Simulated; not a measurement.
Consider the formal exchange of groups at the Si–C bond: `BC[SiH2]CC` + `CSSS` → `BC[SiH2]S` + `CCSSC`.

Gas-phase electronic energies from the program, PBE0-D4/def2-TZVP geometries. CCSD(T)/CBS adds triple-zeta CCSD(T) − MP2 to the extrapolated MP2 energy (def2 sets, frozen cores). DFT in def2-TZVPP. One conformer a species, not always the lowest.

`BC[SiH2]CC`:

Z-matrix (Å, degrees):
```
C
Si 1 1.903
B 1 1.528 2 106.5
H 1 1.094 2 104.3 3 -122.4
H 1 1.094 2 103.7 3 122.0
C 2 1.875 1 112.1 3 58.2
H 2 1.491 1 106.9 3 178.6
H 2 1.489 1 109.6 3 -64.5
H 3 1.199 1 120.8 2 87.2
H 3 1.200 1 120.8 2 -88.3
C 6 1.526 2 113.8 1 53.7
H 6 1.096 2 107.6 1 176.4
H 6 1.096 2 108.5 1 -69.4
H 11 1.093 6 111.3 2 -62.3
H 11 1.093 6 111.5 2 177.9
H 11 1.093 6 111.5 2 57.8
```

`CSSS`:

```xyz
8

C     0.546   -0.903    1.005
S     1.097   -0.255   -0.583
S     0.254    1.591   -0.633
S    -1.710    1.366   -1.199
H     0.864   -0.254    1.819
H     1.013   -1.885    1.116
H    -0.537   -1.021    1.008
H    -1.528    1.360   -2.534
```

`BC[SiH2]S`:

```xyz
11

B     0.260    1.846   -0.229
C     0.570    0.488    0.416
Si   -0.685   -0.766   -0.234
S    -0.501   -2.653    0.757
H    -0.492    2.613    0.299
H     0.713    2.132   -1.300
H     0.448    0.455    1.503
H     1.538    0.063    0.128
H    -0.512   -0.933   -1.699
H    -2.076   -0.345    0.062
H     0.737   -2.901    0.296
```

`CCSSC`:

Z-matrix (Å, degrees):
```
C
C 1 1.512
H 1 1.094 2 110.5
H 1 1.092 2 110.5 3 119.6
H 1 1.092 2 111.0 3 -120.4
S 2 1.816 1 114.1 3 -179.9
H 2 1.095 1 111.5 3 63.6
H 2 1.092 1 111.8 3 -56.2
S 6 2.028 2 103.8 1 65.0
C 9 1.805 6 103.2 2 86.4
H 10 1.090 9 111.3 6 -64.8
H 10 1.093 9 106.3 6 176.7
H 10 1.089 9 110.5 6 58.1
```

| level | ΔE (kJ/mol) |
| --- | --- |
| r2SCAN-D4 | -47.0 |
| CCSD/def2-TZVPP | -58.8 |

What does CCSD(T)/CBS give? (An estimate is asked.)

The program gave: -53.9 kJ/mol. The listed levels differ from it by 6.9, -4.9 kJ/mol.

Largest T1 diagnostic among the species: 0.014.

In def2-TZVPP, CCSD(T) changes the Hartree–Fock value by +8.3 kJ/mol (the triples alone add +1.5 kJ/mol) and MP2 changes it by +5.1 kJ/mol. From PBE to PBE0 (25 % exact exchange), in def2-TZVPP and without D4, ΔE moves by −7.9 kJ/mol.

CCSD(T)/CBS has its own doubt, a few kJ/mol and more with outer-core shells, so smaller differences from it don't rank the levels.

Wall times of runs on species here (8 to 16 atoms): PBE0-D4/def2-TZVPP single point (4 runs), 2.1 to 4.9 s each; r2SCAN-D4/def2-TZVPP single point (4 runs), 2.6 to 7.5 s each; PBE0-D4/def2-TZVP relaxation (4 runs), 16 to 67 s each; PBE0-D4/def2-TZVP vibrational analysis (3 runs), 2 to 3.4 min each; CCSD(T)/def2-TZVPP single point (4 runs), 65 s to 21 min each. They ran on 2 to 4 threads of Arm Neoverse V1 or Intel Xeon 6975P-C. The hosts were shared, so the times are rough. The program was a development build.
